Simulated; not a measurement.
The numbers below are computed, except where a source is named.
B+, configuration [He] 2s2.

Level of theory: scalar-relativistic Kohn-Sham, PBE, spin-polarised, spherical densities, finite nucleus; Fermi nuclear charge, rms radius 2.406 fm (a radial shooting solver on a logarithmic mesh with Libxc functionals).

Energy parts (eV):
total: -661.268
kinetic: 659.493
electron-nucleus: -1486.098
Hartree: 261.765
exchange-correlation: -96.428

Orbitals (lengths in bohr, moments of r in powers of bohr; r(max) is where P^2 peaks):
orbital  occ.  eigenvalue (eV)  r(max)
1s          2        -193.6261  0.2104
2s          2         -19.5110   1.446

The highest occupied level is 2s at -19.511 eV. Summed over all electrons, <r^2> = 7.797 bohr^2, which gives a Langevin (diamagnetic) susceptibility term of -6.18 x 10^-6 cm^3/mol. The density falls to 0.001 e/bohr^3 at r = 3.33 bohr. For comparison, the ionisation energy in NIST's Atomic Spectra Database is 25.155 eV (measured). In exact Kohn-Sham theory the highest level is minus the ionisation energy, but local and semilocal functionals leave it too shallow, through self-interaction and a potential that decays too fast; potentials with the right tail come closer. The electron density at the nucleus is 74.05 e/bohr^3 (large components only).

Time and hardware: the run behind this took 0.05 s (wall time) on one thread (processor not recorded).
